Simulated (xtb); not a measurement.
xtb input (GFN2-xTB):

```bash
xtb mol.xyz --gfn 2 --sp --chrg 0 --uhf 2
```
mol.xyz:
```
2

B     -0.00000000    -0.00000000    -0.81316170
F      0.00000000     0.00000000     0.45175650
```

Output:

```
           -------------------------------------------------
          |                Calculation Setup                |
           -------------------------------------------------

           -------------------------------------------------
          |                 G F N 2 - x T B                 |
           -------------------------------------------------

        Reference                      10.1021/acs.jctc.8b01176
      * Hamiltonian:
        H0-scaling (s, p, d)           1.850000    2.230000    2.230000
        zeta-weighting                 0.500000
      * Dispersion:
        s8                             2.700000
        a1                             0.520000
        a2                             5.000000
        s9                             5.000000
      * Repulsion:
        kExp                           1.500000    1.000000
        rExp                           1.000000
      * Coulomb:
        alpha                          2.000000
        third order                    shell-resolved
        anisotropic                    true
        a3                             3.000000
        a5                             4.000000
        cn-shift                       1.200000
        cn-exp                         4.000000
        max-rad                        5.000000

          ...................................................
          :                      SETUP                      :
          :.................................................:
          :  # basis functions                   8          :
          :  # atomic orbitals                   8          :
          :  # shells                            4          :
          :  # electrons                        10          :
          :  max. iterations                   250          :
          :  Hamiltonian                  GFN2-xTB          :
          :  restarted?                      false          :
          :  GBSA solvation                  false          :
          :  PC potential                    false          :
          :  electronic temp.          300.0000000     K    :
          :  accuracy                    1.0000000          :
          :  -> integral cutoff          0.2500000E+02      :
          :  -> integral neglect         0.1000000E-07      :
          :  -> SCF convergence          0.1000000E-05 Eh   :
          :  -> wf. convergence          0.1000000E-03 e    :
          :  Broyden damping             0.4000000          :
          :  net charge                          0          :
          :  unpaired electrons                  2          :
          ...................................................

 iter      E             dE          RMSdq      gap      omega  full diag
   1     -5.7972799 -0.579728E+01  0.110E+01    0.00       0.0  T
   2     -5.7981487 -0.868781E-03  0.630E+00    0.00       1.0  T
   3     -5.7986975 -0.548824E-03  0.102E+00    0.00       1.0  T
   4     -5.8005905 -0.189301E-02  0.363E-01    0.00       1.0  T
   5     -5.7999292  0.661368E-03  0.680E-01    0.00       1.0  T
   6     -5.8007796 -0.850436E-03  0.298E-02    0.00       2.4  T
   7     -5.8007803 -0.744615E-06  0.205E-02    0.00       3.4  T
   8     -5.8007811 -0.767500E-06  0.184E-03    0.00      38.4  T
   9     -5.8007811 -0.696293E-08  0.417E-04    0.00     169.6  T
  10     -5.8007811 -0.943601E-10  0.616E-05    0.00    1147.7  T

   *** convergence criteria satisfied after 10 iterations ***

         #    Occupation            Energy/Eh            Energy/eV
      -------------------------------------------------------------
         1        2.0000           -0.8131144             -22.1260
         2        2.0000           -0.5393320             -14.6760
         3        2.0000           -0.5213766             -14.1874
         4        2.0000           -0.5213766             -14.1874
         5        1.0000           -0.3538507              -9.6288
         6        0.5000           -0.2183131              -5.9406 (HOMO)
         7        0.5000           -0.2183131              -5.9406 (LUMO)
         8                          0.5679161              15.4538
      -------------------------------------------------------------
                  HL-Gap            0.0000000 Eh            0.0000 eV
             Fermi-level           -0.3279634 Eh           -8.9243 eV

 transition dipole moment (au) for excitation:           5           6
     X       Y       Z
   0.7136  -0.2384  -0.0000  total (au/Debye):    0.752   1.912
 dE (eV)             :    3.688
 oscillator strength :  0.72334E-01

 SCC (total)                   0 d,  0 h,  0 min,  0.002 sec
 SCC setup                      ...        0 min,  0.000 sec (  5.070%)
 Dispersion                     ...        0 min,  0.000 sec (  1.233%)
 classical contributions        ...        0 min,  0.000 sec (  1.164%)
 integral evaluation            ...        0 min,  0.000 sec (  7.197%)
 iterations                     ...        0 min,  0.001 sec ( 59.938%)
 molecular gradient             ...        0 min,  0.000 sec ( 10.057%)
 printout                       ...        0 min,  0.000 sec ( 14.474%)

         :::::::::::::::::::::::::::::::::::::::::::::::::::::
         ::                     SUMMARY                     ::
         :::::::::::::::::::::::::::::::::::::::::::::::::::::
         :: total energy              -5.775808724037 Eh    ::
         :: gradient norm              0.108372175633 Eh/a0 ::
         :: HOMO-LUMO gap              0.000000000000 eV    ::
         ::.................................................::
         :: SCC energy                -5.800781107003 Eh    ::
         :: -> isotropic ES            0.023064600416 Eh    ::
         :: -> anisotropic ES         -0.000036591170 Eh    ::
         :: -> anisotropic XC         -0.001065134843 Eh    ::
         :: -> dispersion             -0.000243690391 Eh    ::
         :: repulsion energy           0.024972382966 Eh    ::
         :: add. restraining           0.000000000000 Eh    ::
         :: total charge               0.000000000000 e     ::
         :::::::::::::::::::::::::::::::::::::::::::::::::::::

           -------------------------------------------------
          |                Property Printout                |
           -------------------------------------------------

    * Orbital Energies and Occupations

         #    Occupation            Energy/Eh            Energy/eV
      -------------------------------------------------------------
         1        2.0000           -0.8131144             -22.1260
         2        2.0000           -0.5393320             -14.6760
         3        2.0000           -0.5213766             -14.1874
         4        2.0000           -0.5213766             -14.1874
         5        1.0000           -0.3538507              -9.6288
         6        0.5000           -0.2183131              -5.9406 (HOMO)
         7        0.5000           -0.2183131              -5.9406 (LUMO)
         8                          0.5679161              15.4538
      -------------------------------------------------------------
                  HL-Gap            0.0000000 Eh            0.0000 eV
             Fermi-level           -0.3279634 Eh           -8.9243 eV

     #   Z          covCN         q      C6AA      α(0)
     1   5 B        0.722     0.213    58.147    16.051
     2   9 F        0.722    -0.213    11.375     3.983

 Mol. C6AA /au·bohr⁶  :        114.146915
 Mol. C8AA /au·bohr⁸  :       3676.820141
 Mol. α(0) /au        :         20.033995

Wiberg/Mayer (AO) data.
largest (>0.10) Wiberg bond orders for each atom

 ---------------------------------------------------------------------------
     #   Z sym  total        # sym  WBO       # sym  WBO       # sym  WBO
Note: The following floating-point exceptions are signalling: IEEE_DENORMAL
normal termination of xtb
 ---------------------------------------------------------------------------
     1   5 B    1.200 --     2 F    1.200
     2   9 F    1.200 --     1 B    1.200
 ---------------------------------------------------------------------------

Topologies differ in total number of bonds
Writing topology from bond orders to xtbtopo.mol

molecular dipole:
                 x           y           z       tot (Debye)
 q only:        0.000       0.000      -0.508
   full:        0.000       0.000      -0.405       1.029
molecular quadrupole (traceless):
                xx          xy          yy          xz          yz          zz
 q only:       -0.174       0.000      -0.174       0.000       0.000       0.347
  q+dip:        0.217       0.000       0.217      -0.000       0.000      -0.433
   full:        0.384       0.000       0.384      -0.000       0.000      -0.768

           -------------------------------------------------
          | TOTAL ENERGY               -5.775808724037 Eh   |
          | GRADIENT NORM               0.108372175633 Eh/α |
          | HOMO-LUMO GAP               0.000000000000 eV   |
           -------------------------------------------------

------------------------------------------------------------------------
------------------------------------------------------------------------
 total:
 SCF:
```
